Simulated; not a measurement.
Start from `F[SiH2]NC[SiH3]` and change one element to get `[SiH3]CN[SiH2]Cl`.

PBE0-D4/def2-TZVP geometries, multiplicity 1. Each molecule was computed in one conformer, which needn't be the lowest.

| property | `F[SiH2]NC[SiH3]` |
| --- | --- |
| HOMO energy (B3LYP/def2-TZVPP) / eV | -7.24 |
| size of the dipole moment (PBE/def2-TZVPP) / D | 2.18 |
| HOMO–LUMO gap (ωB97M-V/def2-TZVPP) / eV | 11.63 |
| HOMO–LUMO gap (PBE0/def2-TZVPP) / eV | 7.71 |
| HOMO–LUMO gap (B3LYP/def2-TZVPP) / eV | 7.24 |
| HOMO energy (PBE/def2-TZVPP) / eV | -6.11 |

(1) Give the same properties after the change, and the shifts. (An estimate is asked.)

Results:

(1) The program gave:
| property | `[SiH3]CN[SiH2]Cl` | shift |
| --- | --- | --- |
| HOMO energy (B3LYP/def2-TZVPP) / eV | -7.05 | 0.19 |
| size of the dipole moment (PBE/def2-TZVPP) / D | 1.41 | -0.77 |
| HOMO–LUMO gap (ωB97M-V/def2-TZVPP) / eV | 11.35 | -0.28 |
| HOMO–LUMO gap (PBE0/def2-TZVPP) / eV | 7.49 | -0.22 |
| HOMO–LUMO gap (B3LYP/def2-TZVPP) / eV | 7.03 | -0.21 |
| HOMO energy (PBE/def2-TZVPP) / eV | -5.97 | 0.14 |

Dipoles are sizes alone; their direction can turn.

B3LYP here is the variant with VWN-RPA as its local correlation; programs differ in this.

Positive LUMOs are unbound, so they and the gaps depend on the basis.

Wall times of runs on species here (13 atoms): PBE0-D4/def2-TZVPP single point (2 runs), 2.2 to 5.5 s each; wB97M-V/def2-TZVPP single point (2 runs), 7 to 18 s each; PBE0-D4/def2-TZVP relaxation (2 runs), 19 to 57 s each. They ran on 4 threads of Arm Neoverse V1 or Intel Xeon 6975P-C. The hosts were shared with other jobs. The program was a development build.
